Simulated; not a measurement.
`[CH3][Zn][CH2]Cl` + `C#N` → `CC#N` + `Cl[CH2][ZnH]`  (formal exchange of groups at a C–Zn bond)

Gas-phase electronic energies from the program, PBE0-D4/def2-TZVP geometries. CCSD(T)/CBS adds triple-zeta CCSD(T) − MP2 to the extrapolated MP2 energy (def2 sets, frozen cores). This one scheme is used for every species. DFT in def2-TZVPP. Scalar relativity is left out up to krypton. One conformer a species, not always the lowest.

Is it downhill or uphill in electronic energy at CCSD(T)/CBS, and by how much? (Estimate.)

The program gave: Nearly level: ΔE = -0.01 eV.

What do these levels give: PBE0-D4, ωB97M-V, PBE0, HF/def2-QZVPP, MP2/def2-QZVPP, HF/CBS(def2)? (Best estimate.)

The program gave: PBE0-D4 -0.16, ωB97M-V -0.10, PBE0 -0.16, HF/def2-QZVPP -0.27, MP2/def2-QZVPP 0.02, HF/CBS(def2) -0.27 eV.

Largest T1 diagnostic among the species: 0.014.

In def2-TZVPP, CCSD(T) changes the Hartree–Fock value by +0.22 eV (the triples alone add +0.03 eV) and MP2 by +0.27 eV.

Wall-clock times of runs on species here: CCSD(T)/def2-QZVPP single point (2 runs), 3.6 to 35 s each. They ran on 2 to 4 threads of Intel Xeon Platinum 8488C (where recorded). Some shared hosts; development build.
